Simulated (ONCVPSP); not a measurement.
# Pseudopotential generation for polonium: ONCV, PBEsol, scalar-relativistic.

ONCVPSP 4.0.1 was run on this input:

```
# ATOM AND REFERENCE CONFIGURATION
# atsym  z   nc   nv     iexc    psfile
  Po 84.00   13    2  -116133      upf
#
#   n    l    f
    1    0    2.00
    2    0    2.00
    2    1    6.00
    3    0    2.00
    3    1    6.00
    3    2   10.00
    4    0    2.00
    4    1    6.00
    4    2   10.00
    4    3   14.00
    5    0    2.00
    5    1    6.00
    5    2   10.00
    6    0    2.00
    6    1    4.00
#
# PSEUDOPOTENTIAL AND OPTIMIZATION
# lmax
    2
#
#   l,   rc,      ep,       ncon, nbas, qcut
    0    1.55    0.00    4    7    4.80
    1    0.90    0.00    4    8    8.20
    2    1.30    0.46    4    8    8.60
#
# LOCAL POTENTIAL
# lloc, lpopt,  rc(5),   dvloc0
    4    4    0.70    0.00
#
# VANDERBILT-KLEINMAN-BYLANDER PROJECTORs
# l, nproj, debl
    0    2    2.20
    1    2    0.80
    2    2    1.00
#
# MODEL CORE CHARGE
# icmod, fcfact, rcfact
    3    1.50    1.35
#
# LOG DERIVATIVE ANALYSIS
# epsh1, epsh2, depsh
   -2.00    5.00    0.02
#
# OUTPUT GRID
# rlmax, drl
    6.00    0.01
#
# TEST CONFIGURATIONS
# ncnf
    4
# nvcnf
#   n    l    f
    2
    6    0    2.00
    6    1    3.00
#
    2
    6    0    2.00
    6    1    2.00
#
    2
    6    0    2.00
    6    1    1.00
#
    2
    6    0    0.00
    6    1    6.00
#
```

Command:

```bash
oncvpsp.x < Po.dat > Po.out
```

Output (shortened: citation, most of the input echo, consistency checks and plot data are left out):

```
ONCVPSP  (Optimized Norm-Conservinng Vanderbilt PSeudopotential)
scalar-relativistic version 4.0.1

#   n    l    f        energy (Ha)
    1    0    2.00    -3.4272040E+03
    2    0    2.00    -6.1855362E+02
    2    1    6.00    -5.2753023E+02
    3    0    2.00    -1.5011611E+02
    3    1    6.00    -1.2421334E+02
    3    2   10.00    -9.8633282E+01
    4    0    2.00    -3.4898463E+01
    4    1    6.00    -2.6415641E+01
    4    2   10.00    -1.6858090E+01
    4    3   14.00    -6.3637455E+00
    5    0    2.00    -6.3177618E+00
    5    1    6.00    -3.9007459E+00
    5    2   10.00    -1.2202384E+00
    6    0    2.00    -6.2372110E-01
    6    1    4.00    -2.0761349E-01

Reference configufation results
  iterations    22
  all-electron total energy (Ha)   -2.21868981D+04

Begin loop to  construct optimized pseudo wave functions
and semi-local pseudopoentials for all angular momenta

   Wellstate for l =  0  n =  7
     eigenvalue =   1.5763
     asymptotic potential =   2.0763
     half-point radius =  2.6643

Calculating optimized projector #   1

 for l=   0

    Fraction of norm inside rc  0.223998
    Optimizing pswf for qcut=   4.80 a_B^-1,  ecut=  11.51 Ha
    Residual kinetic energy error=  8.76D-04 Ha
 ERROR pspot:  first pseudo wave function has node,          program will stop
 ERROR pspot: try changing psp parameters for this l
```

The run stopped because the optimised pseudo-wave of the first projector has a node, so the radial equation cannot be inverted for a potential.

The run took about 0.22 s on one core of a shared server CPU.
